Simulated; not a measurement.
Reactions of BrGeH$_{4}$OP, SMILES `[OH][GeH]([PH2])[Br]`.

Calculated with an electronic-structure code (gas phase, PBE0-D4/def2-TZVP geometries, no zero-point term in ΔE). CCSD(T)/CBS adds triple-zeta CCSD(T) − MP2 to the extrapolated MP2 energy (def2 sets, frozen cores). This one scheme is used for every species. Functionals use def2-TZVPP. Elements past krypton have def2 core potentials. For As, Br, Ge, Se, Te outer-core shells are correlated without core-valence functions, which leaves a few kJ/mol of doubt a bond. Scalar relativity is left out up to krypton. One conformer a species, not always the lowest.

```json
{"reaction": "`[OH][GeH]([PH2])[Br]` + `F[SiH2][SiH3]` → `[OH][GeH2][Br]` + `F[SiH]([SiH3])P`", "B97M-V (kcal/mol)": "-0.4", "B2PLYP (kcal/mol)": "1.9", "MP2/CBS(def2) (kcal/mol)": "2.0"}
{"reaction": "`[OH][GeH]([PH2])[Br]` + `N[SiH3]` → `N[SiH2]P` + `[OH][GeH2][Br]`", "B97M-V (kcal/mol)": "1.3", "B2PLYP (kcal/mol)": "3.1", "MP2/CBS(def2) (kcal/mol)": "3.4"}
{"reaction": "`[OH][GeH]([PH2])[Br]` + `C1N[SiH2]1` → `PN1C[SiH2]1` + `[OH][GeH2][Br]`", "B97M-V (kcal/mol)": "8.7", "B2PLYP (kcal/mol)": "7.7", "MP2/CBS(def2) (kcal/mol)": "8.2"}
{"reaction": "`[OH][GeH]([PH2])[Br]` + `[SeH][SiH2][SeH]` → `P[Se][SiH2][SeH]` + `[OH][GeH2][Br]`", "B97M-V (kcal/mol)": "3.5", "B2PLYP (kcal/mol)": "3.1", "MP2/CBS(def2) (kcal/mol)": "2.3"}
{"reaction": "`[OH][GeH]([PH2])[Br]` + `O[AsH2]` → `PO[AsH2]` + `[OH][GeH2][Br]`", "B97M-V (kcal/mol)": "11.1", "B2PLYP (kcal/mol)": "10.2", "MP2/CBS(def2) (kcal/mol)": "11.8"}
{"reaction": "`[OH][GeH]([PH2])[Br]` + H₂Te → `P[TeH]` + `[OH][GeH2][Br]`", "B97M-V (kcal/mol)": "0.5", "B2PLYP (kcal/mol)": "-0.5", "MP2/CBS(def2) (kcal/mol)": "-1.4"}
```

Question: Give the CCSD(T)/CBS values in the same order. (Estimate.)

Answer: Computed: 1.5, 2.8, 8.7, 3.1, 11.4, -0.5 kcal/mol.

Largest T1 diagnostic: 0.014, for `F[SiH]([SiH3])P`.

Wall-clock times of runs on species here (3 to 10 atoms): PBE0-D4/def2-TZVPP single point (14 runs), 0.25 to 19 s each; B97M-V/def2-TZVPP single point (14 runs), 0.9 to 33 s each; PBE0-D4/def2-TZVP relaxation (14 runs), 1.4 s to 3.4 min each; CCSD(T)/def2-TZVPP single point (14 runs), 0.75 s to 7.1 min each; PBE0-D4/def2-TZVP vibrational analysis (14 runs), 1.5 s to 7.7 min each. They ran on 2 to 4 threads of various AMD EPYC and Arm Neoverse processors (where recorded). Some hosts were shared, and the program was a development build.
